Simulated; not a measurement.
Charge is removed step by step from the 2p down level of neutral roentgenium, starting from [He] 2s2 2p(up 3, down 3) 3s2 3p6 3d10 4s2 4p6 4d10 4f14 5s2 5p6 5d10 5f14 6s2 6p6 6d10 7s1. Method: scalar-relativistic Kohn-Sham, LDA (Slater exchange, Perdew-Wang correlation), spin-polarised, spherical densities, finite nucleus; open shells are filled with parallel spins first (spin-orbit coupling, left out, can overturn this in heavy ions); Fermi nuclear charge, rms radius 6.05 fm (estimated from 0.836 A^(1/3) + 0.57 fm); computed with a radial shooting solver on a logarithmic mesh with Libxc functionals.

removed (e),E - E(0) (eV),eigenvalue (eV),E minus straight line (eV)
0,0.000,-28727,0.000
0.25,7170.5,-28828,-37.737
0.5,14366.2,-28928,-50.330
0.75,21587,-29029,-37.756
1,28833,-29129,0.000

Removing the whole electron costs 28833 eV by Delta-SCF, against 28727 eV from minus the eigenvalue at the starting occupation. Slater's transition state (half an electron removed) gives 28928 eV. Integrating minus the eigenvalue over the occupation (Janak's theorem) gives 28928 eV. In this scalar-relativistic scheme the density is built from large components alone, so the theorem holds only approximately. The mean slope of the eigenvalue, de/dn, is 402 eV per electron.

Run times: 5 timed runs behind this needed 0.45 to 0.47 s of wall time each (median 0.46 s), on one thread (processor not recorded).
